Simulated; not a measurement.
Tb+, configuration [Xe] 4f9 6s1 (the NIST ground configuration). All-electron calculation, scalar-relativistic Kohn-Sham, exchange-only B88, spin-polarised, spherical densities, finite nucleus; open shells are filled with parallel spins first (spin-orbit coupling, left out, can overturn this in heavy ions); Fermi nuclear charge, rms radius 5.06 fm. Program: a radial shooting solver on a logarithmic mesh with Libxc functionals.

Normalised radial functions P(r) = r R(r), r in bohr:

| r | 5s up | 5s down | 6s down |
|---|---|---|---|
| 0.003076 | 0.1028 | 0.1008 | 0.0324 |
| 0.004202 | 0.1240 | 0.1216 | 0.0390 |
| 0.005694 | 0.1437 | 0.1410 | 0.0453 |
| 0.007779 | 0.1585 | 0.1555 | 0.0499 |
| 0.01054 | 0.1605 | 0.1575 | 0.0505 |
| 0.0144 | 0.1396 | 0.1370 | 0.0439 |
| 0.01952 | 0.0863 | 0.0847 | 0.0272 |
| 0.02646 | -0.0048 | -0.0047 | -0.0016 |
| 0.03614 | -0.1262 | -0.1238 | -0.0398 |
| 0.04898 | -0.2304 | -0.2261 | -0.0726 |
| 0.06692 | -0.2471 | -0.2425 | -0.0777 |
| 0.09069 | -0.1077 | -0.1056 | -0.0336 |
| 0.1239 | 0.1672 | 0.1641 | 0.0530 |
| 0.1679 | 0.3664 | 0.3595 | 0.1152 |
| 0.2294 | 0.2294 | 0.2248 | 0.0704 |
| 0.3109 | -0.2290 | -0.2250 | -0.0748 |
| 0.4247 | -0.5495 | -0.5396 | -0.1708 |
| 0.5756 | -0.2427 | -0.2399 | -0.0623 |
| 0.7864 | 0.5082 | 0.4964 | 0.1762 |
| 1.066 | 0.9968 | 0.9832 | 0.2799 |
| 1.456 | 0.9044 | 0.9081 | 0.1037 |
| 1.973 | 0.4986 | 0.5125 | -0.2416 |
| 2.696 | 0.1647 | 0.1732 | -0.5251 |
| 3.654 | 0.0322 | 0.0343 | -0.5677 |
| 4.991 | 0.0029 | 0.0031 | -0.4003 |
| 6.765 | 0.0001 | 0.0001 | -0.1884 |
| 9.242 | 0.0000 | 0.0000 | -0.0521 |
| 12.53 | 0.0000 | 0.0000 | -0.0078 |

5s up: eigenvalue -53.744 eV, 4 radial nodes at r = 0.0261, 0.103, 0.270, 0.641 bohr, <r> = 1.32 bohr, 90 % of the charge inside 1.91 bohr. 5s down: eigenvalue -51.248 eV, 4 radial nodes at r = 0.0261, 0.103, 0.270, 0.642 bohr, <r> = 1.34 bohr, 90 % of the charge inside 1.93 bohr. 6s down (empty): eigenvalue -7.140 eV, 5 radial nodes at r = 0.0261, 0.103, 0.269, 0.627, 1.61 bohr, <r> = 3.86 bohr, 90 % of the charge inside 5.69 bohr.

Cost: the calculation behind this took 0.4 s of wall time on one thread (processor not recorded).
